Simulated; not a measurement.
Results of a calculation; reference values are marked as such.
Species: Cn. Configuration: [Rn] 5f14 6d9 7s2 7d1 (a chosen configuration; the ground configuration is not known).

Level of theory: Dirac Kohn-Sham, HCTH/407, spin-unpolarised, spherical densities, point nucleus; open shells fill j = l - 1/2 first (a radial shooting solver on a logarithmic mesh with Libxc functionals).

Energy parts (eV):
part                       energy
total                 -1293745.12
kinetic                1894940.41
electron-nucleus      -3629105.95
Hartree                 460202.48
exchange-correlation    -19782.06

Orbitals (lengths in bohr, moments of r in powers of bohr; <r^-3> diverges for s and p1/2):
orbital,occ.,eigenvalue (eV),<r^-3>,small-component weight
1s1/2,2,-192919.4,-,2.09e-01
2s1/2,2,-39232.51,-,5.16e-02
2p1/2,2,-37986.53,-,5.17e-02
2p3/2,4,-27082.74,74080,3.88e-02
3s1/2,2,-10504.48,-,1.81e-02
3p1/2,2,-9956.463,-,1.80e-02
3p3/2,4,-7317.953,20140,1.42e-02
3d3/2,4,-6556.094,3654,1.41e-02
3d5/2,6,-6107.990,2430,1.33e-02
4s1/2,2,-3000.156,-,7.04e-03
4p1/2,2,-2743.712,-,6.92e-03
4p3/2,4,-1991.611,5907,5.44e-03
4d3/2,4,-1621.242,1049,5.21e-03
4d5/2,6,-1500.548,672.1,4.91e-03
4f5/2,6,-1013.828,183.1,4.56e-03
4f7/2,8,-978.2930,165.7,4.44e-03
5s1/2,2,-780.3525,-,2.67e-03
5p1/2,2,-668.1971,-,2.54e-03
5p3/2,4,-452.7272,1684,1.94e-03
5d3/2,4,-297.5667,270.1,1.70e-03
5d5/2,6,-267.2684,169.2,1.58e-03
6s1/2,2,-145.0546,-,7.92e-04
6p1/2,2,-105.3017,-,6.89e-04
5f5/2,6,-84.3256,33.99,1.15e-03
5f7/2,8,-77.9548,30.20,1.10e-03
6p3/2,4,-60.5845,324.5,4.56e-04
6d3/2,4,-17.5273,32.35,2.63e-04
7s1/2,2,-15.4479,-,1.26e-04
6d5/2,5,-14.0693,18.63,2.26e-04
7p1/2,0,-7.6119,-,7.53e-05
7p3/2,0,-4.2392,19.86,3.43e-05
7d3/2,1,-0.7411,0.3670,4.86e-06
7d5/2,0,-0.6999,0.2385,4.53e-06

The highest occupied level is 7d3/2 at -0.741 eV. The configuration is held as typed, so some empty levels lie below it. The density falls to 0.001 e/bohr^3 at r = 4.17 bohr.

The calculation behind this took 0.39 s (wall time) on one thread (processor not recorded).
